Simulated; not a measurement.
Reactions of CH₇ClN₂Si (`C[Si](N)(N)Cl`).

Computed with an electronic-structure code on PBE0-D4/def2-TZVP structures; ΔE is electronic, products minus reactants. CCSD(T)/CBS adds triple-zeta CCSD(T) − MP2 to the extrapolated MP2 energy (def2 sets, frozen cores). This one scheme is used for every species. DFT in def2-TZVPP. B3LYP here is the variant with VWN-RPA as its local correlation; programs differ in this. Triplets are unrestricted, without spin–orbit coupling. For Br outer-core shells are correlated without core-valence functions, which leaves a few kJ/mol of doubt a bond. Scalar relativity is left out up to krypton. One conformer a species, not always the lowest.

```tsv
reaction	CCSD(T)/CBS(def2) (kJ/mol)
`C[Si](N)(N)Cl` + HCl → `N[Si](N)(Cl)Cl` + CH₄	-106
`C[Si](N)(N)Cl` + `N=C(O)S` → `C/N=C(/O)S` + `N[SiH](N)Cl`	?
`C[Si](N)(N)Cl` + H₂ → `N[SiH](N)Cl` + CH₄	-18
`C[Si](N)(N)Cl` + H₂ → `C[SiH](N)N` + HCl	104
`C[Si](N)(N)Cl` + `CSB[SiH3]` → `C[Si](N)(N)[SiH3]` + `CSBCl`	?
`C[Si](N)(N)Cl` → `[CH2]` (triplet) + `N[SiH](N)Cl`	486
`C[Si](N)(N)Cl` + HBr → `C[Si](N)(Cl)Br` + NH₃	-35
`C[Si](N)(N)Cl` + H₂O → `N[Si](N)(O)Cl` + CH₄	?
`C[Si](N)(N)Cl` + `N[SiH](F)CO` → `N[Si](N)(F)Cl` + `C[SiH](N)CO`	2
`C[Si](N)(N)Cl` + SiH₄ → `C[Si](N)(N)[SiH3]` + HCl	132
```

Question: Fill in the missing values. (An estimate is asked.)

Answer: the program gave: `C[Si](N)(N)Cl` + `N=C(O)S` → `C/N=C(/O)S` + `N[SiH](N)Cl`: +73.8 kJ/mol; `C[Si](N)(N)Cl` + `CSB[SiH3]` → `C[Si](N)(N)[SiH3]` + `CSBCl`: +43.3 kJ/mol; `C[Si](N)(N)Cl` + H₂O → `N[Si](N)(O)Cl` + CH₄: -112.5 kJ/mol.

Largest T1 diagnostic: 0.015, for `CSB[SiH3]`.

Wall-clock times of runs on species here (2 to 15 atoms): PBE0-D4/def2-TZVPP single point (22 runs), 0.05 to 14 s each on 2 to 4 threads, plus one NVIDIA H100 GPU for one of the runs; PBE0-D4/def2-TZVP vibrational analysis (21 runs), 0.15 s to 4.5 min each on 2 to 4 threads. They ran on various AMD EPYC, Arm Neoverse and Intel Xeon processors (where recorded). Some hosts and some GPUs were shared, and the program was a development build.
